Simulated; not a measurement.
A set of 12 reactions (group exchange), with CCSD(T)/CBS values in kJ/mol:

```
                                                                         reaction      ΔE
                 `C=CN(C)[SiH3]` + `[AlH2][GeH3]` → `[SiH3][AlH][GeH3]` + `C=CNC`    46.4
                 `C[NH][AlH][O][SiH3]` + `CCSC` → `[CH3][AlH][O][SiH3]` + `CNCSC`   112.1
                              `N#C[SiH2][GaH2]` + `CF` → `N#C[SiH2]CF` + `[GaH3]`    44.6
         `[CH3][Al]([CH3])[Cl]` + `[SiH3]CBS` → `CB(S)C[SiH3]` + `[CH3][AlH][Cl]`     2.1
`B[Si](B)(C)[SiH3]` + `N[SiH](F)CF` → `B[C@@H](F)[Si@@H](N)F` + `B[SiH](C)[SiH3]`    -0.4
                        `BC[SiH](C)F` + `CC(Cl)CCl` → `BC[SiH](F)Cl` + `CC(C)CCl`  -113.2
        `F[CH]([SiH3])[GeH3]` + `C[BH][AlH2]` → `C[B]([AlH2])[GeH3]` + `FC[SiH3]`   -25.1
                                   `B[SiH2]C(F)Cl` + CH₃SH → `B[SiH2]CS` + `FCCl`   -11.9
               `CCC(C)(C)O` + `CO[SiH2][AlH2]` → `CO[SiH2][AlH][CH3]` + `CCC(C)O`   -28.6
                                `C=C([SeH])CO` + `C=CF` → `C=C(F)[SeH]` + `C=CCO`     8.1
                                                      `BCBS` + CH₄ → `BCBC` + H₂S    95.2
                   `C[SiH2][NH][ZnH]` + `FC[SiH3]` → `FC[SiH2][ZnH]` + `C[SiH2]N`    22.0
```

Isolated molecules relaxed with PBE0-D4/def2-TZVP; ΔE leaves out vibrations. CCSD(T)/CBS is the MP2 limit (def2-TZVPP, def2-QZVPP) plus CCSD(T) − MP2 in def2-TZVPP, frozen cores. This one scheme is used for every species. DFT in def2-TZVPP. B3LYP here is the variant with VWN-RPA as its local correlation; programs differ in this. For Ga, Ge, Se outer-core shells are correlated without core-valence functions, which leaves a few kJ/mol of doubt a bond. Scalar relativity is left out up to krypton. Each species was taken in one conformer, which may not be the lowest. Close contacts that the SMILES don't draw, and that count in the energies: H···B 1.31 Å in `B[Si](B)(C)[SiH3]`.

(1) Give the mean, mean absolute and largest difference (level minus CCSD(T)/CBS, kJ/mol) for: PBE-D4, B3LYP-D4, ωB97M-V, B2PLYP, PBE, PBE0, B3LYP, MP2/def2-TZVPP, CCSD/def2-TZVPP, HF/def2-QZVPP, MP2/def2-QZVPP, SCS-MP2/def2-QZVPP, MP2/CBS(def2), CCSD/CBS(def2). (Best estimate.)

The largest T1 diagnostic in the set is 0.014, for `C[SiH2][NH][ZnH]` (customary mark 0.02).

CCSD(T)/CBS is a level of theory with its own doubt, and the functionals carry their triple-zeta basis error, so these figures describe this set and don't rank the functionals.

Answers

(1) Computed: 
```tsv
level	mean	mean absolute	largest
PBE-D4	-0.2	11.6	46.3
B3LYP-D4	-2.4	3.9	-15.5
ωB97M-V	-1.5	3.1	-8.6
B2PLYP	-1.8	3.2	-13.1
PBE	-1.6	12.7	42.7
PBE0	-2.7	8.5	24.7
B3LYP	-4.7	6.8	-21.7
MP2/def2-TZVPP	3.4	5.2	15.4
CCSD/def2-TZVPP	-2.3	3.2	-24.3
HF/def2-QZVPP	-12.5	14.9	-131.4
MP2/def2-QZVPP	3.6	5.2	17.6
SCS-MP2/def2-QZVPP	0.8	4.5	-13.1
MP2/CBS(def2)	3.5	4.9	19.0
CCSD/CBS(def2)	-2.3	2.6	-20.7
```

Wall-clock times of runs on species here (3 to 18 atoms): PBE-D4/def2-TZVPP single point (47 runs), 0.2 to 12 s each on 2 to 4 threads, plus one NVIDIA H100 GPU for one of the runs; B3LYP-D4/def2-TZVPP single point (47 runs), 0.25 to 19 s each on 2 to 4 threads, plus one NVIDIA H100 GPU for one of the runs; wB97M-V/def2-TZVPP single point (47 runs), 0.7 to 41 s each on 2 to 4 threads, plus one NVIDIA H100 GPU for one of the runs; CCSD(T)/def2-QZVPP single point (6 runs), 4.8 to 29 s each on 2 to 4 threads; PBE0-D4/def2-TZVP relaxation (46 runs), 0.6 s to 5.3 min each on 2 to 4 threads, plus one NVIDIA H100 GPU for one of the runs; PBE0-D4/def2-TZVP vibrational analysis (38 runs), 1.7 s to 7.1 min each on 2 to 4 threads. They ran on various AMD EPYC, Arm Neoverse and Intel Xeon processors (where recorded). Some hosts and some GPUs were shared with other jobs. The program was a development build.
